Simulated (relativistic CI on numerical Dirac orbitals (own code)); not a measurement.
Computed by Dirac-Coulomb-Breit CI, orbitals from a KLI potential per configuration, a model potential for QED, unscaled Slater integrals (own radial code, finite nucleus).

CI space (outside the closed core [Ar] 3d10): 4s2 4p6 4d3, 4s2 4p6 4d2 4f, 4s2 4p5 4d4, 4s2 4p5 4d3 4f, 4s 4p6 4d4, 4s 4p6 4d3 4f, 4s2 4p6 4d 4f 5s, 4s2 4p6 4d2 5s, 4s2 4p6 4d2 5p, 4s2 4p5 4d3 5s, 4s2 4p6 4d2 5f, 4s2 4p6 4d 5s 5p, 4p6 4d4 4f, 4s 4p6 4d2 4f 5s, 4s2 4p6 4d2 6s, 4s2 4p6 4d2 6p, 4s2 4p6 4d2 6f, 4s2 4p6 4d2 7p, 4s2 4p6 4d 4f2, 4s2 4p6 4f3, 4s2 4p5 4d 4f3, 4s 4p6 4d 4f3, 4s2 4p6 4f2 5s, 4p6 4d5, 4p5 4d6, 4p5 4d5 4f, 4s2 4p6 4d 5s2, 4s2 4p6 4f 5s2, 4s2 4p5 4d 4f 5s2, 4s 4p6 4d 4f 5s2. Double excitations out of closed p, d and f shells are left out; levels of such configurations are missing from the list, as are those of other unlisted configurations, and high levels can miss mixing partners. These lack a partner that the ground configuration has and come out too high: 4s2 4p6 4d2 5p, 4s2 4p5 4d3 5s, 4s2 4p6 4d2 5f, 4s2 4p6 4d2 6s, 4s2 4p6 4d2 6p.

At this charge energies of transitions that change n are usually good to better than 1 %, and those within a shell (Δn = 0) to a few per cent.

Outline of the computed level scheme of Hs LXX. Lowest level of each configuration: 4s2 4p6 4d3 2D_3/2 at 0.000 eV; 4s2 4p5 4d4 2P°_3/2 at 300.589 eV; 4s2 4p6 4d2 4f 4H°_7/2 at 469.104 eV.

Some strong electric-dipole decays among the lowest 45 levels: 4s2 4p6 4d2 4f 2D°_3/2 → 4s2 4p6 4d3 2D_3/2 (7.7e+12 s⁻¹); 4s2 4p6 4d2 4f 2P°_1/2 → 4s2 4p6 4d3 2D_3/2 (4.3e+12 s⁻¹); 4s2 4p6 4d2 4f 2P°_3/2 → 4s2 4p6 4d3 2D_3/2 (1.3e+12 s⁻¹); 4s2 4p5 4d4 4D°_1/2 → 4s2 4p6 4d3 2D_3/2 (1.2e+12 s⁻¹); 4s2 4p6 4d2 4f 4F°_5/2 → 4s2 4p6 4d3 2D_3/2 (1.1e+12 s⁻¹); 4s2 4p5 4d4 2D°_3/2 → 4s2 4p6 4d3 2D_3/2 (8.0e+11 s⁻¹); 4s2 4p5 4d4 2F°_5/2 → 4s2 4p6 4d3 2D_3/2 (5.4e+11 s⁻¹); 4s2 4p6 4d2 4f 2F°_7/2 → 4s2 4p6 4d3 4F_5/2 (2.5e+11 s⁻¹).

LS names give the leading component of a level, which can be under half, so a name can repeat, a term be missing and a line seem to break the LS rules.

Timing: the run behind this needed 19 s of wall time on one thread of Intel Xeon Platinum 8488C (Sapphire Rapids). The host was shared with other jobs, which can slow a run.
